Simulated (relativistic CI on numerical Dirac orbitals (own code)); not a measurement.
## One change at a time: Hs LXXXII

Base calculation: Dirac-Coulomb-Breit CI, separate exchange-only KLI orbitals for each configuration, a model potential for QED, unscaled Slater integrals.

Configurations in the expansion (outside the closed core [Ne]): 3s²3p⁶3d⁹, 3s²3p⁵3d¹⁰, 3s3p⁶3d¹⁰, 3s²3p⁶3d⁸4s, 3s²3p⁶3d⁸4p, 3s²3p⁶3d⁸4d, 3s²3p⁴3d¹⁰4s, 3s²3p⁵3d⁹4s, 3s²3p⁶3d⁸4f, 3s²3p⁶3d⁷4s², 3s²3p⁴3d¹⁰4p, 3s²3p⁵3d⁹4p, 3s²3p⁴3d¹⁰4d, 3s²3p⁶3d⁷4s4p, 3s3p⁵3d¹⁰4s, 3s²3p⁵3d⁹4d, 3s²3p⁶3d⁷4s4d, 3s²3p⁶3d⁸5s, 3s²3p⁶3d⁷4p², 3s²3p⁵3d⁸4s², 3s²3p⁵3d⁹4f, 3s²3p⁶3d⁸5p, 3s3p⁵3d¹⁰4p, 3s3p⁶3d⁹4s, 3s²3p⁶3d⁷4p4d, 3s²3p⁶3d⁸5d, 3s²3p⁵3d⁸4s4p, 3s²3p⁶3d⁸5f, 3s3p⁵3d¹⁰4d, 3s²3p⁶3d⁸5g, 3s²3p⁶3d⁷4d², 3s²3p⁵3d⁸4s4d, 3s3p⁶3d⁹4p, 3s²3p⁵3d⁸4p², 3p⁶3d¹⁰4s, 3s²3p⁴3d⁹4s². Levels of other configurations are missing.

The lowest level and the first level of each name with at least 55 % of one term (blank where a level has no safe partner in the second run):

```csv
Level,Base (eV),Shift (eV)
3s²3p⁶3d⁹ ²D5/2,0.00,0.00
3s²3p⁶3d⁹ ²D3/2,402.59,0.00
3s²3p⁵3d¹⁰ ²P°3/2,1047.75,+0.39
3s²3p⁵3d¹⁰ ²P°1/2,3271.72,+0.39
3s3p⁶3d¹⁰ ²S1/2,3721.96,+0.58
3s²3p⁶3d⁸4s ⁴F9/2,3782.80,+1.53
3s²3p⁶3d⁸4s ²F7/2,3788.46,+1.53
3s²3p⁶3d⁸4s ²S1/2,3836.77,+1.53
3s²3p⁶3d⁸4p ²P°1/2,4025.69,+1.59
3s²3p⁶3d⁸4s ⁴F7/2,4185.64,+1.53
3s²3p⁶3d⁸4s ⁴F5/2,4187.46,+1.53
3s²3p⁶3d⁸4s ²G9/2,4207.55,+1.53
3s²3p⁶3d⁸4s ²G7/2,4209.38,+1.53
3s²3p⁶3d⁸4s ²P1/2,4215.76,+1.53
```

At this charge energies of transitions that change n are usually good to better than 1 %, and those within a shell (Δn = 0) to a few per cent.

(1) One thing was changed in a second run, which moved the levels as shown. Which?
A. QED terms removed
B. configuration mixing switched off
C. P86 correlation estimate
D. Breit term removed

Results:

(1) C. P86 correlation estimate. A correlation estimate moves all levels of a configuration together before mixing; mixed levels move by a weighted share.

LS names give the leading component of a level, which can be under half, so a name can repeat, a term be missing and a line seem to break the LS rules.

Of two timed runs behind this, the shorter needed 5 s of wall time and the longer 5.1 s, on one thread (processor not recorded).
